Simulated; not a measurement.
One change: `CO[SiH](F)[O][GeH3]` becomes `CO[SiH](N)F`.

PBE0-D4/def2-TZVP geometries, multiplicity 1. Each molecule was computed in one conformer, which needn't be the lowest.

Scalar relativity is left out up to krypton.

```tsv
property	`CO[SiH](F)[O][GeH3]`
HOMO energy (PBE/def2-TZVPP) / eV	-7.02
HOMO–LUMO gap (PBE0/def2-TZVPP) / eV	8.76
HOMO energy (ωB97M-V/def2-TZVPP) / eV	-11.05
size of the dipole moment (ωB97M-V/def2-TZVPP) / D	1.76
HOMO energy (PBE0/def2-TZVPP) / eV	-8.63
LUMO energy (PBE0/def2-TZVPP) / eV	0.13
```

Problem. What does the change do to each property? (Estimate.)

Solution. Computed: 
```
                                          property  `CO[SiH](N)F`  shift
                 HOMO energy (PBE/def2-TZVPP) / eV          -6.40   0.62
              HOMO–LUMO gap (PBE0/def2-TZVPP) / eV           8.91   0.15
             HOMO energy (ωB97M-V/def2-TZVPP) / eV         -10.35   0.70
size of the dipole moment (ωB97M-V/def2-TZVPP) / D           0.81  -0.95
                HOMO energy (PBE0/def2-TZVPP) / eV          -7.92   0.71
                LUMO energy (PBE0/def2-TZVPP) / eV           0.99   0.86
```

With PBE0 the HOMO rises by 0.71 eV and the LUMO rises by 0.86 eV, so the gap widens by about 0.15 eV. PBE moves the HOMO by 0.62 eV and ωB97M-V by 0.70 eV. The zero-point energy changes by -6.8 kJ/mol with -6 modes. Dipoles are sizes alone; their direction can turn.

Positive LUMOs are unbound, so they and the gaps depend on the basis.

Wall times of runs on species here (11 to 13 atoms): PBE0-D4/def2-TZVPP single point (2 runs), 1.5 to 4.3 s each on 3 to 4 threads, plus one NVIDIA H100 GPU for one of the runs; PBE0-D4/def2-TZVP vibrational analysis (2 runs), 87 s to 1.9 min each on 3 to 4 threads, plus one NVIDIA H100 GPU for one of the runs. The processor wasn't recorded. Some GPUs were shared with other jobs. The program was a development build.
